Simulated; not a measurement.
Reactions of AlH$_{8}$NSi$_{2}$, SMILES `N[SiH]([AlH2])[SiH3]`.

Program: an electronic-structure code. Geometries: PBE0-D4/def2-TZVP. ΔE: electronic, gas phase. CCSD(T)/CBS is the MP2 limit (def2-TZVPP, def2-QZVPP) plus CCSD(T) − MP2 in def2-TZVPP, frozen cores. This one scheme is used for every species. DFT in def2-TZVPP. def2 core potentials past Kr. For Br, Ga, Sb, Sn outer-core shells are correlated without core-valence functions, which leaves a few kJ/mol of doubt a bond. Scalar relativity is left out up to krypton. Each species was taken in one conformer, which may not be the lowest.

```
                                                                                     reaction  CCSD(T)/CBS(def2) (kcal/mol)
    `N[SiH]([AlH2])[SiH3]` + `[SiH3][SbH][Cl]` → `[AlH2][SiH]([SiH3])Cl` + `[NH2][SbH][SiH3]`                           5.6
    `N[SiH]([AlH2])[SiH3]` + `[AlH2][NH][SiH3]` → `[AlH2][NH][AlH2]` + `N[SiH]([SiH3])[SiH3]`                             ?
                                 `N[SiH]([AlH2])[SiH3]` + HBr → `N[SiH]([SiH3])Br` + `[AlH3]`                         -27.7
                         `N[SiH]([AlH2])[SiH3]` + `COCS` → `N[SiH2][SiH3]` + `[AlH2][CH2]OCS`                           3.3
          `N[SiH]([AlH2])[SiH3]` + `[NH2][GaH][NH2]` → `N[SiH](N)[SiH3]` + `[NH2][GaH][AlH2]`                             ?
`N[SiH]([AlH2])[SiH3]` + `C[S][Al]([CH3])[F]` → `C[SiH](N)[AlH2]` + `[CH3][Al]([F])[S][SiH3]`                         -29.7
      `N[SiH]([AlH2])[SiH3]` + `O=C[SiH2][SiH3]` → `N[SiH2][AlH2]` + `O=C[SiH]([SiH3])[SiH3]`                          -3.0
                 `N[SiH]([AlH2])[SiH3]` + `OC1(O)CB1F` → `N[Si](O)([AlH2])[SiH3]` + `OC1CB1F`                         -38.2
       `N[SiH]([AlH2])[SiH3]` + `C=C[Si](N)(O)Cl` → `C=C[Si](N)(Cl)O[SiH3]` + `N[SiH2][AlH2]`                             ?
          `N[SiH]([AlH2])[SiH3]` + `C[B](F)[SnH3]` → `N[SiH]([SiH3])[SnH3]` + `C[B](F)[AlH2]`                          -0.4
```

(1) Fill in the missing values. (Estimate.)

Largest T1 diagnostic: 0.016, for `O=C[SiH]([SiH3])[SiH3]`.

Answers

(1) The program gave: `N[SiH]([AlH2])[SiH3]` + `[AlH2][NH][SiH3]` → `[AlH2][NH][AlH2]` + `N[SiH]([SiH3])[SiH3]`: -13.1 kcal/mol; `N[SiH]([AlH2])[SiH3]` + `[NH2][GaH][NH2]` → `N[SiH](N)[SiH3]` + `[NH2][GaH][AlH2]`: -10.8 kcal/mol; `N[SiH]([AlH2])[SiH3]` + `C=C[Si](N)(O)Cl` → `C=C[Si](N)(Cl)O[SiH3]` + `N[SiH2][AlH2]`: -25.9 kcal/mol.

Wall times of runs on species here (2 to 15 atoms): PBE0-D4/def2-TZVPP single point (30 runs), 0.35 to 7.5 s each on 2 to 4 threads, plus one NVIDIA H100 GPU for 2 of the runs; MP2/def2-QZVPP single point (25 runs), 4.1 to 40 s each on 2 to 4 threads, plus one NVIDIA H100 GPU for 2 of the runs; PBE0-D4/def2-TZVP relaxation (30 runs), 1.1 s to 3.1 min each on 2 to 4 threads, plus one NVIDIA H100 GPU for 2 of the runs; PBE0-D4/def2-TZVP vibrational analysis (19 runs), 3.5 s to 4.4 min each on 2 to 4 threads. They ran on various AMD EPYC, Arm Neoverse and Intel Xeon processors (where recorded). Some hosts and some GPUs were shared with other jobs. The program was a development build.
